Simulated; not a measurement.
One change: `COC(OC)OC` becomes `COCOC`.

PBE0-D4/def2-TZVP geometries, multiplicity 1. Each molecule was computed in one conformer, which needn't be the lowest.

```
                                        property  `COC(OC)OC`
size of the dipole moment (B3LYP/def2-TZVPP) / D         1.24
              HOMO energy (PBE0/def2-TZVPP) / eV        -7.83
             LUMO energy (B3LYP/def2-TZVPP) / eV         1.05
             HOMO energy (B3LYP/def2-TZVPP) / eV        -7.59
              LUMO energy (PBE0/def2-TZVPP) / eV         1.40
         HOMO–LUMO gap (ωB97M-V/def2-TZVPP) / eV        13.10
```

Give the same properties after the change, and the shifts. (Estimate.)

The calculation gave: 
| property | `COCOC` | shift |
| --- | --- | --- |
| size of the dipole moment (B3LYP/def2-TZVPP) / D | 0.23 | -1.01 |
| HOMO energy (PBE0/def2-TZVPP) / eV | -7.86 | -0.03 |
| LUMO energy (B3LYP/def2-TZVPP) / eV | 1.13 | 0.08 |
| HOMO energy (B3LYP/def2-TZVPP) / eV | -7.62 | -0.03 |
| LUMO energy (PBE0/def2-TZVPP) / eV | 1.48 | 0.08 |
| HOMO–LUMO gap (ωB97M-V/def2-TZVPP) / eV | 13.24 | 0.14 |

Dipoles are sizes alone; their direction can turn.

B3LYP here is the variant with VWN-RPA as its local correlation; programs differ in this.

Positive LUMOs are unbound, so they and the gaps depend on the basis.

Wall-clock times of runs on species here (13 to 17 atoms): PBE0-D4/def2-TZVPP single point (2 runs), 2.2 to 3.8 s each on 2 to 4 threads, plus one NVIDIA H100 GPU for one of the runs; PBE0-D4/def2-TZVP vibrational analysis, 2.2 min on 4 threads. They ran on AMD EPYC 7R13 or Arm Neoverse V2. The hosts and some GPUs were shared, and the program was a development build.
